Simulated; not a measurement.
Numerical settings for the einsteinium ion Es2+, [Rn] 5f11. Calculated with a radial shooting solver on a logarithmic mesh with Libxc functionals: scalar-relativistic Kohn-Sham, LDA (Slater exchange, Perdew-Wang correlation), spin-polarised, spherical densities, point nucleus; open shells are filled with parallel spins first (spin-orbit coupling, left out, can overturn this in heavy ions). The defaults (mesh step 0.008 in ln r, mesh end at 40 bohr or more with all orbitals vanishing there, Anderson mixing 0.5 over 9 steps, residual threshold near 1e-9 with the energy settled to 1e-9 hartree or 1e-11 of itself, here a cap of 62 iterations) give E = -33813.957 hartree and 5f at -18.420 eV in 16 iterations. Run on one thread of a shared host, so times are rough (Arm Neoverse V2): 0.38 s of CPU time, 0.38 s wall, 16 iterations on 2587 mesh points. Changes against that run (0 stands for a change within the tolerance of the run):

| setting | iterations | converged | E (mhartree) | e(5f) (meV) | CPU (s) |
|---|---|---|---|---|---|
| mesh step in ln r 0.08 | 2 | no | diverged | - | 0.03 |
| mesh step in ln r 0.005 | 16 | yes | 0 | 0 | 0.59 |
| mesh step in ln r 0.2 | 4 | no | diverged | - | 0.01 |
| mesh end (bohr) 5 | 16 | yes | +5.8 | +213 | 0.35 |
| mesh end (bohr) 1 | 14 | level above zero | +3.62e+05 | +4.82e+05 | 0.27 |
| residual threshold 0.1 | 11 | yes | -0.00139 | +4.15 | 0.3 |
| residual threshold 1e-13 | 24 | yes | 0 | 0 | 0.45 |
| mixing 0.01 | 37 | yes | 0 | 0 | 0.77 |
| linear mixing, mixing 0.8 | 62 | no | +5.22e+04 | +1.37e+04 | 2.5 |
| linear mixing, mixing 0.5 | 31 | yes | 0 | 0 | 0.63 |
| mixing history 2 | 25 | yes | 0 | 0 | 0.52 |
| iteration cap 3 | 3 | no | -617 | +646 | 0.11 |

Settled on a wrong energy, with an occupied level pushed above zero by the early mesh end: mesh end (bohr) 1 (+362 hartree). Apart from these: settings that end as converged yet miss the energy by more than 1 mhartree: mesh end (bohr) 5 (+0.0058 hartree). A mesh that ends early acts as a hard wall.
